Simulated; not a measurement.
**One elementary step**

Start structure (CH₉FOSi, closed shell), relaxed at PBE0-D4/def2-TZVP:

Si1  (0.291, 1.304, -0.665)
C2  (1.796, 0.324, -0.173)
H3  (0.597, 2.354, -1.673)
H4  (-0.729, 0.407, -1.301)
H5  (-0.367, 1.943, 0.505)
H6  (-0.973, -1.440, 1.428)
F7  (-0.164, -1.539, 1.913)
H8  (-2.555, -1.972, -0.026)
O9  (-2.246, -1.190, 0.439)
H10  (2.242, -0.169, -1.040)
H11  (1.520, -0.434, 0.563)
H12  (2.548, 0.980, 0.271)
H13  (-1.959, -0.568, -0.241)
(Å)

The step: CH₆Si ([CH3][SiH3]) + H₂O + HF → SiH₃F ([F][SiH3]) + CH₄ + H₂O; bonds formed: Si1–F7, C2–H8, H6–O9; bonds broken: Si1–C2, H6–F7, H8–O9. Computed with an electronic-structure code (basis: def2-TZVPP and def2-QZVPP); correlated methods freeze the cores. Extrapolation: Hartree–Fock as exp(−7.88 √X), correlation as X^−2.97. Energies below are by CCSD(T) at an estimated basis limit (MP2 extrapolated from triple and quadruple zeta, plus CCSD(T) − MP2 in triple zeta).

Question: What are the electronic barrier and the energy of the step, from the start structure to the end structure? (To be estimated.)

Answer: By the calculation: Barrier 47.71 kcal/mol; step energy -24.52 kcal/mol (downhill); reverse barrier, their difference, 72.24 kcal/mol. Barrier and step energy count from the start structure, the reverse barrier from the end structure.

The saddle point: One imaginary mode of 1083i cm⁻¹.
```json
{"pair": "Si1–F7", "start (Å)": "3.86", "saddle (Å)": "1.84", "end (Å)": "1.61"}
{"pair": "C2–H8", "start (Å)": "4.92", "saddle (Å)": "1.44", "end (Å)": "1.09"}
{"pair": "H6–O9", "start (Å)": "1.63", "saddle (Å)": "1.04", "end (Å)": "0.96"}
{"pair": "Si1–C2", "start (Å)": "1.86", "saddle (Å)": "2.06", "end (Å)": "4.16"}
{"pair": "H6–F7", "start (Å)": "0.95", "saddle (Å)": "1.42", "end (Å)": "2.28"}
{"pair": "H8–O9", "start (Å)": "0.96", "saddle (Å)": "1.21", "end (Å)": "2.71"}
```

Zero-point energy (harmonic, PBE0-D4): ZPE is 61.39 kcal/mol at the start and 60.56 kcal/mol at the saddle, so the barrier goes from 47.71 to 46.88 kcal/mol.

T1 diagnostic: at most 0.011.

Labels in which every atom is bracketed show which atoms are joined, not bond orders.

For scale, one of the runs: CCSD(T)/def2-TZVPP, 261 basis functions, launched by `dft run in.yaml --threads 8 --pin off --events-out ev --progress --plain --max-ram 19148MiB`. Time: 95 s of wall clock on 8 CPU threads of an Arm Neoverse V2; the host was shared. Peak host memory: 6.4 GiB.
